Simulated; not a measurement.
Task: These are the eigenvalues of the occupied orbitals of an atom or ion with whole-number occupations (hartree). Calculated with a radial shooting solver on a logarithmic mesh with Libxc functionals: non-relativistic Kohn-Sham, exchange-only LDA, spin-polarised, spherical densities, point nucleus.

| orbital | eigenvalue |
|---|---|
| 1s | -4857.073 |
| 2s | -866.8411 |
| 2p | -842.6432 |
| 3s | -229.4111 |
| 3p | -217.1755 |
| 3d | -194.2330 |
| 4s | -63.25963 |
| 4p | -57.33972 |
| 4d | -46.20779 |
| 4f | -30.56139 |
| 5s | -15.67524 |
| 5p | -13.18416 |
| 5d | -8.70682 |
| 6s | -3.75240 |
| 5f | -3.21358 |
| 6p | -3.00151 |

Which element is it, and in what charge state? The configuration may be excited. Open shells, if any, are filled with parallel spins first.

Result: Z = 105, dubnium, charge +5: Db5+ in [Rn] 5f14. The list shows which subshells hold electrons but not how many an open one holds; the 1s level, -4857.1 hartree, gives Z - s = 98.6 by -(Z - s)^2/2, which with screening narrows Z to a few neighbours, and the depths of the outer levels then fix element, charge and occupations together.

Run time: the calculation behind this took 0.46 s (wall time) on one thread (processor not recorded).
